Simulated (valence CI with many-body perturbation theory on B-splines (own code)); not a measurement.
**Hs CIV: key properties**

Method: valence CI with perturbative core correlation (CI+MBPT): three valence electrons over a frozen Dirac-Fock core [He], a basis of 11 s, 11 p, 9 d, 7 f, 5 g, 2 h, 1 i functions for each j, with the one-electron correlation potential Σ1 (screened to all orders), the two-electron term Σ2, the three-electron term Σ3, Breit, model QED; selected single and double excitations, second order for the rest (own B-spline code, finite nucleus).

No measured spectrum was set against this ion. As an estimate, large intervals hold to a few tenths of a per cent, small ones and those within an open d or f shell to about a per cent.

Levels are named by their leading jj configuration (3d3/2^4 stands for four electrons in 3d with j = 3/2), which in mixed levels can hold well under half, so a name can repeat and another be missing.

Rates and lifetimes use the calculated energies. Strong lines usually hold to 10 to 20 %, long lifetimes can be off by a factor of two.

(1) What is the ground level?

(2) Where does the other parity begin?

(3) How well does LS coupling describe the low levels?

(4) What is the ionisation energy?

(5) Among levels below 319340 × 10³ cm⁻¹, which E1 lines absorb most strongly from the ground level?

(6) What are the static dipole polarisabilities of the lowest levels?

(7) Name the longest-lived excited levels whose lifetime is computed, and their main decay.

Results:

(1) (2s^2 2p1/2) J=1/2, composition 100 % 2s²2p ²P°, g = 0.537.

(2) At (2s 2p1/2^2) J=1/2, 4151.5 × 10³ cm⁻¹.

(3) Among the lowest 20 levels the leading LS term, summed over configurations, holds 77 % on average. For single configurations the figures are 76 % in LS and 99 % in jj coupling. Terms mix most in the J = 1/2 level at 4151.5 × 10³ cm⁻¹, where the leading one holds 46 %.

(4) 48095 eV; NIST lists 48100 ± 500 eV (theoretical).

(5) to (2s^2 3d3/2) J=3/2 at 0.04020 nm, f = 0.406; to (2s 2p1/2 2p3/2) J=3/2 at 0.1257 nm, f = 0.369; to (2s 2p1/2 2p3/2) J=1/2 at 0.1256 nm, f = 0.191.

(6) (2s^2 2p1/2) J=1/2 1.91e-05 bohr³, of which the core gives 2.84e-08.

(7) (2s 2p1/2^2) J=1/2 at 4151.5 × 10³ cm⁻¹ lives 17.6 ps, mostly by E1 to (2s^2 2p1/2) J=1/2; (2s 2p1/2 2p3/2) J=5/2 at 78435 × 10³ cm⁻¹ lives 6.01 ps, mostly by E2 to (2s 2p1/2^2) J=1/2.

Cost: the run behind this took 2.7 min of wall time on one thread of Intel Xeon Platinum 8259CL (Skylake/Cascade Lake). The host was shared, so the time is rough.
